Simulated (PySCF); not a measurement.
PySCF input:

```python
from pyscf import gto, scf, dft

mol = gto.M(
    atom='''
    Ge   -0.03721180   -0.02889938    0.04351194
    O     1.23717138    0.29495245   -1.01494530
    O    -1.33526647   -0.13651414    0.97754030
    H     1.97553829   -0.34272630   -1.09314226
    ''',
    basis='def2-tzvpd',
    charge=1,
    spin=0,
    verbose=4,
)

mf = dft.RKS(mol, xc='mn15').density_fit(auxbasis='def2-universal-jkfit')
mf.grids.level = 4
mf.conv_tol = 1e-9
mf.max_cycle = 100
mf.max_memory = 1500
mf.kernel()
if not mf.converged:
    mf = mf.newton()
    mf.kernel(mf.make_rdm1())
mf.analyze()
```

Question: What final total energy does it print?

Answer: -2227.91796 Eh (MN15/def2-TZVPD).

It need not be the lowest isomer of its formula.
